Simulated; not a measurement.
Candidate structures and what became of them. Ga2H3N. Multiplicity 1 throughout.

A. [H]/[N]=[Ga]\[GaH2]
B. [H]/[Ga]=[N]\[GaH2]
C. [Ga][NH][GaH2]
D. [NH2][GaH][Ga]

**Question.** Which start leads to the lowest structure found with PBE/def2-TZVP, restricted as run?

**Answer.** C (final structure: same bonds; Cs).

```csv
,first stationary point,final structure,point group,ΔE (kcal/mol)
A,minimum,same bonds,Cs,41.3
B,minimum,same bonds,Cs,40.5
C,minimum,same bonds,Cs,0.0
D,minimum,same bonds,Cs,14.0
```

ΔE is the electronic energy of the final structure above the lowest one found. Bonds are judged by distance (1.2 times the sum of covalent radii, 1.32 for bridging hydrogen, 1.5 where pieces are held stiffly; atoms across a flat four-ring of two O, N, S or halogen bridges, and doubly bridged s-block atoms, are not joined). These are local relaxations, not a global search. Each isomer stands in the conformation that its start led to.
